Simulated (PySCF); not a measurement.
NICS in rings of unrelated molecules.

Probes without a nucleus sit at each ring's centroid and 1 Å off its mean plane on both sides; NICS is minus the shielding there, NICSzz its component along the normal. Level: GIAO PBE0/pcSseg-1 (PySCF, non-relativistic, gas phase) on the GFN2-xTB geometries, one conformer each. Atom numbers follow the mapped SMILES.

Question: Order these rings by mean NICS(1)zz, lowest (most negative) first (ppm).
A. ring C3–C4–P5–C6–C7–C12 in `[CH:1]#[C:2][c:3]1[cH:4][p:5][cH:6][c:7]2[cH:8][cH:9][cH:10][cH:11][c:12]12`
B. ring C3–C4–C5–C6–P8 in `[CH3:1][CH2:2][C@@H:3]1[CH2:4][CH2:5][C@H:6]([CH3:7])[P@H:8]1=[O:9]`
C. ring C1–C2–C3–C4–C5–C6 in `[cH:1]1[cH:2][cH:3][cH:4][cH:5][cH:6]1`
D. ring C4–C5–C6–C7–O9 in `[O:1]=[C:2]([F:3])[c:4]1[cH:5][cH:6][c:7]([SiH3:8])[o:9]1`
E. ring C4–C5–C6 in `[CH2:1]=[CH:2][CH:3]=[C:4]1[CH:5]=[CH:6]1`
F. ring C6–C7–C8–C9 in `[CH3:1][CH2:2][P@@:3]([CH3:4])(=[O:5])[CH:6]1[CH2:7][CH2:8][CH2:9]1`
G. ring C7–C8–C9 in `[CH3:1][CH2:2][CH2:3][P:4]([CH2:5][OH:6])[CH:7]1[CH2:8][CH2:9]1`

Answer: C (-29.9), D (-26.2), A (-24.7), G (-22.9), E (-11.4), B (-1.3), F (5.4).

```
                     SMILES                                                    ring  NICS(0)  NICS(1)  NICS(1)zz  HOMA  rms pucker (Å)  ring atoms with four or more neighbours
                   c1ccccc1        6-membered carbocycle; formal bonds all aromatic     -8.6    -11.5      -29.9  1.00            0.00                                        0
      O=C(F)c1ccc([SiH3])o1       5-membered ring with O; formal bonds all aromatic    -11.3    -10.7      -26.2  0.58            0.00                                        0
          C#Cc1cpcc2ccccc12       6-membered ring with P; formal bonds all aromatic     -7.2    -10.4      -24.7  0.81            0.00                                        0
              CCCP(CO)C1CC1          3-membered carbocycle; formal bonds all single    -43.6     -8.7      -22.9     –            0.00                                        3
                C=CC=C1C=C1  3-membered carbocycle; formal bonds 1 double, 2 single    -22.4     -7.7      -11.4  0.03            0.00                                        0
CC[C@@H]1CC[C@H](C)[P@H]1=O         5-membered ring with P; formal bonds all single     -4.9     -3.8       -1.3     –            0.20                                        5
       CC[P@@](C)(=O)C1CCC1          4-membered carbocycle; formal bonds all single      0.9      0.1        5.4     –            0.07                                        4
```

NICS(0) gives another order. The isotropic NICS(1) gives the same order. Over the 4 rings with a HOMA value its correlation coefficient with NICS(1)zz is -0.95. HOMA uses Krygowski's 1993 parameters; it is left out where a ring has a four-coordinate atom, a triple bond, no multiple bond or a kind of bond without parameters. NICS(1) and NICS(1)zz are means over the two faces.

Time and hardware: 7 timed runs behind this (PBE0/pcSseg-1 NMR shielding; inputs of 12 to 24 atoms) took 15 s to 2.5 min of wall time each (median 37 s), on one thread of Arm Neoverse V1 or Arm Neoverse V2 (where recorded). Some hosts were shared, so the times are rough.
